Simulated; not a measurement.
Program: an electronic-structure code.

Input file:

```yaml
crystal:
  lattice:
    - [12.15, 0.0, 0.0]
    - [0.0, 5.727565, 0.0]
    - [0.0, 0.0, 16.863782]
  atoms:
    - { symbol: Al, position: [0.0, 0.0, 0.0592987] }
    - { symbol: Al, position: [0.3333333, 0.0, 0.0592987] }
    - { symbol: Al, position: [0.6666667, 0.0, 0.0592987] }
    - { symbol: Al, position: [0.0, 0.5, 0.0592987] }
    - { symbol: Al, position: [0.3333333, 0.5, 0.0592987] }
    - { symbol: Al, position: [0.6666667, 0.5, 0.0592987] }
    - { symbol: Al, position: [0.1666667, 0.25, 0.1442079] }
    - { symbol: Al, position: [0.5, 0.25, 0.1442079] }
    - { symbol: Al, position: [0.8333333, 0.25, 0.1442079] }
    - { symbol: Al, position: [0.1666667, 0.75, 0.1442079] }
    - { symbol: Al, position: [0.5, 0.75, 0.1442079] }
    - { symbol: Al, position: [0.8333333, 0.75, 0.1442079] }
    - { symbol: Al, position: [0.0, 0.0, 0.2291172] }
    - { symbol: Al, position: [0.3333333, 0.0, 0.2291172] }
    - { symbol: Al, position: [0.6666667, 0.0, 0.2291172] }
    - { symbol: Al, position: [0.0, 0.5, 0.2291172] }
    - { symbol: Al, position: [0.3333333, 0.5, 0.2291172] }
    - { symbol: Al, position: [0.6666667, 0.5, 0.2291172] }
    - { symbol: Si, position: [0.5527617, 0.3255858, 0.4767255] }
    - { symbol: H, position: [0.6507987, 0.2904811, 0.5304501] }
    - { symbol: H, position: [0.4547247, 0.3606905, 0.5304501] }
basis:
  ecutwfc: 420.0
kpoints:
  mp_grid: { grid: [1, 2, 1] }
hamiltonian:
  xc: pbe
  pseudopotentials: { kind: paw, paw: { folder: soft_1 } }
scf:
  occupations: { method: fermi_dirac, width: 0.15 }
  lower_state_search: "off"
  max_iter: 88
md:
  timestep: 5.0
  n_steps: 25
  ensemble: langevin
  initial_velocities: zero
  seed: 373529
  initial_site_velocities:
    - { site: 18, velocity: [0.036392, 0.0, -0.04337] }
    - { site: 19, velocity: [0.036392, 0.0, -0.04337] }
    - { site: 20, velocity: [0.036392, 0.0, -0.04337] }
  constraints: [{ sites: [0, 1, 2, 3, 4, 5] }]
```

Command:

```bash
$ dft run input.yaml --threads 1 --pin off --max-ram 3072MiB --backend cpu --events-out ev --progress --plain --runs-dir out
```

Question: Does this input run?

Answer: The program refused the input.

```
Error: YAML parse error: error: line 42 column 13: unknown variant `langevin`, expected one of nve, nve_milne, nvt_langevin, nvt_nose_hoover, npt_langevin
  --> <input>:42:13
   |
40 |   timestep: 5.0
41 |   n_steps: 25
42 |   ensemble: langevin
   |             ^ unknown variant `langevin`, expected one of nve, nve_milne, nvt_langevin, nvt_nose_hoover, npt_langevin
43 |   initial_velocities: zero
44 |   seed: 373529
```

Timing: the PBE dynamics run behind this (21 atoms in its input) lasted 0.02 s of wall time on one thread of AMD EPYC 9R45 (Zen 5). The host was shared with other jobs. The program was a development build.
